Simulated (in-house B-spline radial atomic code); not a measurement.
Whole-atom quantities along the 35-electron series, configuration 1s2 2s2 2p6 3s2 3p6 3d10 4s2 4p1/2(2) 4p3/2(3). Breit and QED terms are first order and not part of the total energy; the density at the nucleus is averaged over the nuclear charge. Computed with a B-spline radial code for spherical atoms: Dirac-Hartree-Fock, jj configuration that fills j = l - 1/2 first, finite nuclei.

| ion | Z | E/Z² (Eh) | Σ<r²> (bohr²) | n(0)/Z³ (bohr⁻³) | Lamb diamagnetic shielding (ppm) | repulsion over attraction | Breit energy (eV) | self-energy (eV) | vacuum polarisation (eV) |
| --- | --- | --- | --- | --- | --- | --- | --- | --- | --- |
| Po49+ | 84 | -2.906 | 1.4735 | 4.8747 | 10256 | 0.075862 | 694.33 | 630.23 | -131.52 |
| At50+ | 85 | -2.9187 | 1.4255 | 5.1118 | 10442.1 | 0.07483 | 723.43 | 661.47 | -140.18 |
| Rn51+ | 86 | -2.9314 | 1.3797 | 5.2832 | 10630.5 | 0.073818 | 753.4 | 694.04 | -149.22 |
| Fr52+ | 87 | -2.9442 | 1.3358 | 5.5324 | 10822.5 | 0.072817 | 784.36 | 728.06 | -158.98 |
| Ra53+ | 88 | -2.9571 | 1.2938 | 5.785 | 11017.6 | 0.071831 | 816.3 | 763.59 | -169.32 |
| Ac54+ | 89 | -2.9701 | 1.2535 | 6.0954 | 11216.5 | 0.070857 | 849.26 | 800.72 | -180.44 |
| Th55+ | 90 | -2.9831 | 1.215 | 6.328 | 11418.1 | 0.069901 | 883.2 | 839.49 | -192.02 |
| Pa56+ | 91 | -2.9963 | 1.178 | 6.6979 | 11624.5 | 0.068951 | 918.29 | 880.03 | -204.68 |
| U57+ | 92 | -3.0095 | 1.1425 | 6.9296 | 11833.3 | 0.068022 | 954.36 | 922.36 | -217.7 |
| Np58+ | 93 | -3.023 | 1.1084 | 7.3659 | 12047.9 | 0.067095 | 991.7 | 966.72 | -232.13 |
| Pu59+ | 94 | -3.0364 | 1.0757 | 7.6292 | 12264.8 | 0.066189 | 1030.06 | 1013.09 | -246.89 |
| Am60+ | 95 | -3.05 | 1.0442 | 8.019 | 12487.3 | 0.065288 | 1069.7 | 1061.61 | -262.96 |
| Cm61+ | 96 | -3.0639 | 1.0139 | 8.5239 | 12715.4 | 0.064393 | 1110.66 | 1112.38 | -280.4 |
| Bk62+ | 97 | -3.0778 | 0.98479 | 8.9824 | 12947.7 | 0.063511 | 1152.84 | 1165.41 | -298.76 |
| Cf63+ | 98 | -3.0919 | 0.95674 | 9.4417 | 13184.8 | 0.062639 | 1196.33 | 1220.8 | -318.24 |

Question: With what power of Z does the column «vacuum polarisation (eV)» change over this range?

Answer: A fit of the logarithm of its size against log Z from Z = 84 to 98 has slope 5.73.

Run times: 15 timed runs behind this took 0.31 to 0.51 s of wall time each (median 0.43 s), on one thread (processor not recorded).
